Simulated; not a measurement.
A set of 12 reactions (redistribution), with CCSD(T)/CBS values in kJ/mol:

| reaction | ΔE |
| --- | --- |
| `O[CH2][InH][Br]` + `C[SiH](C)Br` → `[Br][InH][Br]` + `C[SiH](C)CO` | -32.4 |
| `C=[CH][Ga]([F])[Br]` + `C=[C](C)[GeH3]` → `C=[CH][Ga]([CH3])[F]` + `C=[C]([GeH3])Br` | 143.9 |
| `[NH2][In]([OH])[O][SiH3]` + `CN(C)[SiH2]S` → `C[N](C)[In]([OH])[O][SiH3]` + `N[SiH2]S` | 11.8 |
| `[Cl][Ti]([Cl])([Cl])[c]1ccccc1` + `CC(C)[NH][Zr]([OH])([OH])[OH]` → `CC(C)[NH][Ti]([Cl])([Cl])[Cl]` + `[OH][Zr]([OH])([OH])[c]1ccccc1` | -18.4 |
| `C[SiH2][SiH](O)O` + `[OH][Zr]([F])([F])[SeH]` → `C[SiH2][SiH](O)F` + `[OH][Zr]([OH])([F])[SeH]` | -3.0 |
| `F[SiH2]N[SiH2]Cl` + `C[O][Ga]([OH])[SH]` → `O[SiH2]N[SiH2]F` + `C[O][Ga]([SH])[Cl]` | -62.5 |
| `CO[SiH](C)S` + `[F][Ge][SH]` → `CO[SiH](C)F` + `[SH][Ge][SH]` | -80.1 |
| `[CH3][Ti-]1([OH])([OH])[O]C=CC=[O+]1` + `[OH][Mg][OH]` → `[CH3][Ti]([OH])([OH])[OH]` + `[OH][Mg-]1[O]C=CC=[O+]1` | -96.5 |
| `C[SiH2]C(=N)O` + `Cl[SiH2][O][GeH3]` → `C[SiH2]O[SiH2]Cl` + `N=[C](O)[GeH3]` | -62.4 |
| `O[SiH](Cl)[SiH2]Cl` + `CO[SiH](O)[SiH3]` → `O[Si@@H](Cl)[Si@@H](O)Cl` + `CO[SiH2][SiH3]` | 9.7 |
| `F[SiH2]N[SiH2]Cl` + `[CH3][Ge]([CH3])([Cl])[Cl]` → `Cl[SiH2]N[SiH2]Cl` + `[CH3][Ge]([CH3])([F])[Cl]` | 53.6 |
| `C#[C][Ti]([OH])([F])[Cl]` + `[OH][GeH2][CH2]Cl` → `[OH][Ti]([OH])([F])[Cl]` + `C#[C][GeH2][CH2]Cl` | -88.7 |

Isolated molecules relaxed with PBE0-D4/def2-TZVP; ΔE leaves out vibrations. CBS: MP2 limit from def2 TZ/QZ plus the TZ coupled-cluster correction, frozen cores. Functionals use def2-TZVPP. def2 core potentials past Kr. For Br, Ga, Ge, In, Mg, Se, Ti, Zr outer-core shells are correlated without core-valence functions, which leaves a few kJ/mol of doubt a bond. Scalar relativity is left out up to krypton. One conformer a species, not always the lowest.

(1) Give the mean, mean absolute and largest difference (level minus CCSD(T)/CBS, kJ/mol) for: PBE-D4, r2SCAN-D4, PBE0-D4, ωB97X-V, ωB97M-V, PBE, r2SCAN, HF/def2-TZVPP, MP2/def2-TZVPP, CCSD/def2-TZVPP, CCSD(T)/def2-TZVPP, MP2/def2-QZVPP, HF/CBS(def2), CCSD/CBS(def2). (Estimate.)

The largest T1 diagnostic in the set is 0.024, for `[OH][Ti]([OH])([F])[Cl]` (customary mark 0.02).

CCSD(T)/CBS is a level of theory with its own doubt, and the functionals carry their triple-zeta basis error, so these figures describe this set and don't rank the functionals.

Results:

(1) The calculation gave: 
```csv
level,mean,mean absolute,largest
PBE-D4,2.4,5.0,10.9
r2SCAN-D4,1.4,2.5,8.1
PBE0-D4,0.9,3.4,-6.8
ωB97X-V,0.4,4.3,11.0
ωB97M-V,0.8,3.1,7.7
PBE,1.5,5.2,10.4
r2SCAN,1.1,2.7,8.0
HF/def2-TZVPP,-3.2,10.0,31.0
MP2/def2-TZVPP,0.6,1.8,5.0
CCSD/def2-TZVPP,-0.3,2.2,5.4
CCSD(T)/def2-TZVPP,0.5,1.4,3.1
MP2/def2-QZVPP,0.3,1.5,5.8
HF/CBS(def2),-3.3,10.1,30.7
CCSD/CBS(def2),-0.7,2.3,-5.8
```

Wall times of runs on species here (4 to 19 atoms): PBE-D4/def2-TZVPP single point (47 runs), 0.6 to 10 s each on 2 to 5 threads, plus one NVIDIA H100 GPU for 8 of the runs; wB97X-V/def2-TZVPP single point (47 runs), 1.9 to 18 s each on 2 to 5 threads, plus one NVIDIA H100 GPU for 8 of the runs; PBE0-D4/def2-TZVP relaxation (47 runs), 9 s to 5.7 min each on 2 to 5 threads, plus one NVIDIA H100 GPU for 11 of the runs; PBE0-D4/def2-TZVP vibrational analysis (31 runs), 14 s to 7.6 min each on 2 to 5 threads, plus one NVIDIA H100 GPU for 2 of the runs. They ran on various AMD EPYC, Arm Neoverse and Intel Xeon processors (where recorded). Some hosts and some GPUs were shared, and the program was a development build.
